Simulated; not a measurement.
Input (PBE0/def2-TZVPD):

Input:
```yaml
crystal:
  periodic: [false, false, false]
  atoms:
    - {symbol: In, position_ang: [0.00000000, 0.00000000, 0.00000000]}
    - {symbol: I, position_ang: [-0.00000000, -0.00000000, -2.56752908]}
    - {symbol: I, position_ang: [0.00000000, 0.00000000, 2.56752908]}
basis:
  gaussian:
    orbitals: def2-TZVPD
hamiltonian:
  xc: {name: PBE0}
total_charge: 1
output: {forces: true}
```

Output:

```
Functional definition: PBE0
integrals: 0.11 GiB planned
1431 factors; their error is unknown
mean field: 0.96 GiB planned
mean field evaluation 1: about -21369.9262 eV, gradient 2.5e1 eV
mean field evaluation 2: about -21368.7040 eV, gradient 3.4e1 eV
mean field evaluation 4: about -21371.6080 eV, gradient 8.0e-1 eV
mean field evaluation 8: about -21372.1065 eV, gradient 9.1e-1 eV
mean field evaluation 16: about -21372.1072 eV, gradient 1.8e-5 eV
mean field -21372.10721631 eV, -785.4104536649 hartree, gradient 9.9e-6 eV, S^2 0.000000; 0 other end points of the search recorded, 0 dependent functions left out
the calculation of the forces begins
reference -21372.10724231 eV, -785.4104546204 hartree; 35, 35 occupied and 139, 139 virtual orbitals, 1431 factors
Total energy: -21372.10724231 eV, -785.4104546204 hartree
Atom 0 at     0.000000     0.000000     0.000000 Å, force    -0.000000    -0.000000    -0.000000 eV/Å
Atom 1 at    -0.000000    -0.000000    -2.567529 Å, force     0.000000     0.000000     0.311350 eV/Å
Atom 2 at     0.000000     0.000000     2.567529 Å, force     0.000000     0.000000    -0.311350 eV/Å
Dipole moment:     0.000000     0.000000    -0.000000 e Å
```
